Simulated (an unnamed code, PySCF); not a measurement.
Breaking the As1–H2 bond in AsH3 (SMILES [AsH3]) (multiplicity 1 held, fragments rigid). Energies count from the point at 1.525 Å.
Geometry at that point (charge 0, multiplicity 1):
```xyz
4

As     0.0004     0.0004     0.0708
H     -0.2814     1.2323    -0.7831
H     -0.9371    -0.8619    -0.7681
H      1.2044    -0.3827    -0.7836
```

```
level                                  energy at R = 4.881 Å (kJ/mol)
-------------------------------------  ------------------------------
R-HF/3-21G                                                      697.7
U-HF/LANL2DZ                                                    217.5
R-HF/cc-pVTZ                                                    671.0
U-r2SCAN/cc-pVTZ                                                323.5
U-B3LYP/cc-pVTZ                                                 327.7
U-wB97X-V/cc-pVTZ                                               331.9
U-MP2/cc-pVTZ                                                   314.4
R-SCS-MP2/cc-pVTZ                                               390.6
U-SCS-MP2/cc-pVTZ                                               323.1
R-CCSD(T)/cc-pVTZ                                               275.8
U-CCSD(T)/cc-pVTZ                                               324.1
SC-NEVPT2 on CASSCF(2,2)/cc-pVTZ                                308.9
FIC-NEVPT4(SD) on CASSCF(2,2)/cc-pVTZ                           320.2
FIC-MRCISD+Q on CASSCF(2,2)/cc-pVTZ                             324.1
```

The rows run from 217.5 (U-HF/LANL2DZ) to 697.7 kJ/mol (R-HF/3-21G). The 3 U-functionals in cc-pVTZ without D3 or D4 span 8.4, from U-r2SCAN to U-wB97X-V. The R-CCSD(T) value of 275.8 kJ/mol, well below the 324.1 of U-CCSD(T) and FIC-MRCISD+Q, is a failure of coupled cluster on a closed-shell reference at so long a bond, not the bond's true energy.

Restricted levels (R-, RO-) in cc, def2 and unpolarised 6-31G sets keep to the state of the molecule at rest. U- levels take the lowest unrestricted solution at each point, which mixes spins at long bonds. Active spaces are followed from a long bond inwards. Levels need not reach the same state.

Frozen-core correlation. Filled d and f shells under p-block atoms count as core. Rows in 3-21G, LANL2DZ carry no dispersion term and start afresh at each structure; the Pople sets are all-electron and without relativity. LANL2DZ brings its own core potentials from Na on.

Doubts at one or more of the structures used: a restricted determinant that unrestricted orbitals would lower (R-HF/3-21G, R-HF/cc-pVTZ, R-SCS-MP2/cc-pVTZ, R-CCSD(T)/cc-pVTZ); a spin-contaminated determinant (U-HF/LANL2DZ, U-r2SCAN/cc-pVTZ, U-B3LYP/cc-pVTZ, U-wB97X-V/cc-pVTZ, U-MP2/cc-pVTZ, U-SCS-MP2/cc-pVTZ, U-CCSD(T)/cc-pVTZ); other coupled-cluster roots lie near (R-CCSD(T)/cc-pVTZ); T1 above 0.05 (R-CCSD(T)/cc-pVTZ).

Programs: unnamed code; PySCF for 3-21G rows, LANL2DZ rows. Each number belongs to the level named beside it.
